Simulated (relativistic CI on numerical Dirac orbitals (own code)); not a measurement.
# One change at a time: Ts¹⁴⁺

Base calculation: Dirac-Coulomb-Breit CI, orbitals from a KLI potential per configuration, model QED, unscaled Slater integrals.

Configurations in the expansion (outside the closed core [Xe] 4f14 5d10): 5f¹⁴6s²6p⁶6d³, 5f¹⁴6s²6p⁶6d²7s, 5f¹⁴6s²6p⁶6d²6f, 5f¹⁴6s²6p⁵6d⁴, 5f¹⁴6s²6p⁶6d²7p, 5f¹⁴6s²6p⁶6d7s7p, 5f¹⁴6s²6p⁶6d6f7s, 5f¹⁴6s²6p⁶6d²5g, 5f¹⁴6s²6p⁶6d²6g, 5f¹⁴6s²6p⁵6d³6f, 5f¹⁴6s²6p⁶6d²7d, 5f¹⁴6s²6p⁶6d5g7p, 5f¹⁴6s²6p⁶6d5g6f, 5f¹⁴6s²6p⁶6d²8s, 5f¹⁴6s6p⁶6d⁴, 5f¹⁴6s²6p⁵6d³7s, 5f¹³6s²6p⁶6d³5g, 5f¹⁴6s²6p⁶6d²8p, 5f¹³6s²6p⁶6d⁴, 5f¹⁴6s²6p⁶6d²7f, 5f¹⁴6s²6p⁶6d6g7p, 5f¹⁴6s²6p⁶6d6f6g, 5f¹⁴6s²6p⁶6d²9s, 5f¹⁴6s²6p⁵6d³8s, 5f¹⁴6s²6p⁶6d7s², 5f¹⁴6s²6p⁶6f7s², 5f¹⁴6s²6p⁶7s²7p, 5f¹⁴6s²6p⁶5g7s², 5f¹⁴6s²6p⁶6g7s², 5f¹⁴6s²6p⁶6d6f², 5f¹⁴6s²6p⁶6f²7s, 5f¹⁴6s²6p⁶6f³, 5f¹⁴6s²6p⁶6f²7p, 5f¹⁴6s²6p⁶5g6f², 5f¹⁴6s²6p⁶6f²6g, 5f¹⁴6s²6p⁶6d5g², 5f¹⁴6s²6p⁶5g²7s, 5f¹⁴6s²6p⁶5g²6f, 5f¹⁴6s²6p⁶5g²7p, 5f¹⁴6s²6p⁶5g³, 5f¹⁴6s²6p⁶5g²6g, 5f¹⁴6s²6p⁶6d5g7s, 5f¹⁴6s²6p⁶5g6f7s, 5f¹⁴6s²6p⁶5g7s7p, 5f¹⁴6s²6p⁶5g6g7s, 5f¹⁴6s²6p⁶6d7p², 5f¹⁴6s²6p⁶7s7p², 5f¹⁴6s²6p⁶6f7p², 5f¹⁴6s²6p⁶7p³, 5f¹⁴6s²6p⁶5g7p², 5f¹⁴6s²6p⁶6g7p², 5f¹⁴6s²6p⁶6d6f7p, 5f¹⁴6s²6p⁶6f7s7p, 5f¹⁴6s²6p⁶5g6f7p, 5f¹⁴6s²6p⁶6f6g7p, 5f¹⁴6s²6p⁶6d6g², 5f¹⁴6s²6p⁶6g²7s, 5f¹⁴6s²6p⁶6f6g², 5f¹⁴6s²6p⁶6g²7p, 5f¹⁴6s²6p⁶5g6g², 5f¹⁴6s²6p⁶6g³, 5f¹⁴6s6p⁶6d²7s², 5f¹⁴6s6p⁶6d6f7s², 5f¹⁴6s6p⁶6d7s²7p, 5f¹⁴6s6p⁶6d5g7s², 5f¹⁴6s6p⁶6d6g7s². Double excitations out of closed p, d and f shells are left out; levels of such configurations are missing from the list, as are those of other unlisted configurations, and high levels can miss mixing partners. These lack a partner that the ground configuration has and come out too high: 5f¹⁴6s²6p⁵6d³6f, 5f¹⁴6s²6p⁶6d²7d, 5f¹⁴6s²6p⁶6d²8s, 5f¹⁴6s²6p⁵6d³7s, 5f¹³6s²6p⁶6d³5g.

The lowest level and the first level of each name with at least 55 % of one term (blank where a level has no safe partner in the second run):

| Level | Base (cm⁻¹) | Shift (cm⁻¹) |
| --- | --- | --- |
| 5f¹⁴6s²6p⁶6d³ ⁴F3/2 | 0 | 0 |
| 5f¹⁴6s²6p⁶6d³ ⁴F5/2 | 55760 | -5 |
| 5f¹⁴6s²6p⁶6d³ ⁴P1/2 | 69413 | +7 |
| 5f¹⁴6s²6p⁶6d³ ⁴F7/2 | 123199 | -4 |
| 5f¹⁴6s²6p⁶6d³ ²P1/2 | 136803 | +25 |
| 5f¹⁴6s²6p⁶6d³ ²H11/2 | 140805 | -2 |
| 5f¹⁴6s²6p⁶6d³ ²F7/2 | 151252 | +12 |
| 5f¹⁴6s²6p⁶6d³ ²D3/2 | 175126 | +16 |
| 5f¹⁴6s²6p⁶6d²7s ⁴F3/2 | 279228 | +4417 |
| 5f¹⁴6s²6p⁶6d²7s ⁴P1/2 | 309911 | +4424 |
| 5f¹⁴6s²6p⁶6d²7s ⁴F7/2 | 343430 | +4422 |
| 5f¹⁴6s²6p⁶6d²7s ⁴P3/2 | 356500 | +4427 |
| 5f¹⁴6s²6p⁶6d²7s ²G9/2 | 361287 | +4419 |
| 5f¹⁴6s²6p⁶6d²7s ²G7/2 | 369753 | +4410 |

At this charge energies of transitions that change n are usually good to better than 1 %, and those within a shell (Δn = 0) to a few per cent. Terms inside the open d or f shell come out 10 to 20 % too wide with unscaled integrals. Levels and lines within the n = 5 or 6 shells can be off by up to 10 % or somewhat more, and those that change n by about 2 %, since core polarisation is missing.

Question: One thing was changed in a second run, which moved the levels as shown. Which?
A. Breit term removed
B. P86 correlation estimate
C. configuration mixing switched off
D. QED terms removed

Answer: B. P86 correlation estimate. A correlation estimate moves all levels of a configuration together before mixing; mixed levels move by a weighted share.

LS names give the leading component of a level, which can be under half, so a name can repeat, a term be missing and a line seem to break the LS rules.

Two timed runs behind this took 18 s of wall time each, on one thread of Arm Neoverse V2. The hosts were shared with other jobs, which can slow a run.
